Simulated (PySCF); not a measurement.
**Eu(CH3)3: from a saddle point downhill**

PySCF 2.14.0, RKS PBE0, Eu lcecp-1-SVP with ECP52, C def2-SVP, H def2-SVP; non-relativistic Hamiltonian with scalar-relativistic core potentials where named; density fitting; no spin-orbit coupling. Relaxed within the symmetry of its start, the geometry (C3h) is

```xyz
13

Eu    0.0000    0.0000    0.0000
C     2.4254   -0.0175    0.0000
H     2.8504    0.5122   -0.8780
H     2.8504    0.5122    0.8780
H     2.8893   -1.0235    0.0000
C    -1.1975    2.1092    0.0000
H    -1.8688    2.2124   -0.8780
H    -1.8688    2.2124    0.8780
H    -0.5583    3.0140    0.0000
C    -1.2279   -2.0917    0.0000
H    -0.9816   -2.7247   -0.8780
H    -0.9816   -2.7247    0.8780
H    -2.3310   -1.9905    0.0000
```

and its lowest harmonic modes are -87, -46, -46, -39, 98, 98 cm⁻¹ (negative: unstable). It was moved along the lowest mode and relaxed again, within the group C3 that the move left.

Question: Where does it end, and how much lower?

Answer: In C3, 0.155 eV lower, after 19 steps:
```xyz
13

Eu    0.0000    0.0000    0.8633
C     2.2204   -0.0021   -0.0348
H     2.2802    0.7057   -0.8846
H     3.0107    0.3077    0.6780
H     2.5197   -0.9930   -0.4274
C    -1.1084    1.9240   -0.0348
H    -1.7513    1.6219   -0.8846
H    -1.7718    2.4535    0.6780
H    -0.3999    2.6786   -0.4274
C    -1.1120   -1.9219   -0.0348
H    -0.5290   -2.3276   -0.8846
H    -1.2389   -2.7612    0.6780
H    -2.1198   -1.6857   -0.4274
```

Question: How do the contacts change?

Answer: 
| contact | saddle (Å) | end (Å) |
| --- | --- | --- |
| Eu1–C2 (CH3) | 2.425 | 2.395 |
| Eu1–C6 (CH3) | 2.425 | 2.395 |
| Eu1–C10 (CH3) | 2.425 | 2.395 |


No frequency check is given for the end, and other unstable modes may remain.

An lcecp potential fixes the number of 4f electrons, so in runs with it no electron can move into or out of that shell.

State: singlet in the valence, with the 4f electrons in the core potential.

Cost: 3 timed runs behind this (inputs of 13 atoms) took 45 s to 3.3 min of wall time each, on 2 threads of Arm Neoverse V2. The hosts were shared, so the times are rough.
